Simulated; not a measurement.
Basis-set extrapolation for C5H14Cl2O2Si2, SMILES `CO[Si](C)(C)C[Si](Cl)(Cl)OC` (PBE0-D4/def2-TZVP geometry, frozen core, the Gaussian-basis code of the program). Multiplicity 1, RHF reference.

|  | def2-TZVPP | def2-QZVPP |
| --- | --- | --- |
| HF | -1844.518898 | -1844.578964 |
| MP2 correlation | -1.964970 | -2.117252 |
| CCSD(T) correlation | -2.152155 | not run |

Energies in hartree. Use E(X) = E(∞) + A·exp(−7.88·√X) for Hartree–Fock and E(X) = E(∞) + B·X^(−2.97) for correlation, with X = 3 and 4, and add CCSD(T) minus MP2 of the smaller set to the MP2 limit.

Task: What is the CCSD(T) energy at the basis-set limit?

Result: HF limit: -1844.578964 + (-0.060066) × 0.13774 = -1844.58724. MP2 limit: -2.117252 + (-0.152282) × 0.74074 = -2.23005. Higher-order term: -2.152155 − (-1.964970) = -0.18718. Total: -1847.00447 hartree, 875.4 kJ/mol below CCSD(T)/def2-TZVPP.

Wall times of runs on this molecule (25 atoms): PBE0-D4/def2-TZVPP single point, 4.3 s; CCSD(T)/def2-TZVPP single point, 2.9 min. They ran on one NVIDIA H100 GPU, with 6 threads (processor not recorded). Some GPUs were shared with other jobs. The program was a development build.
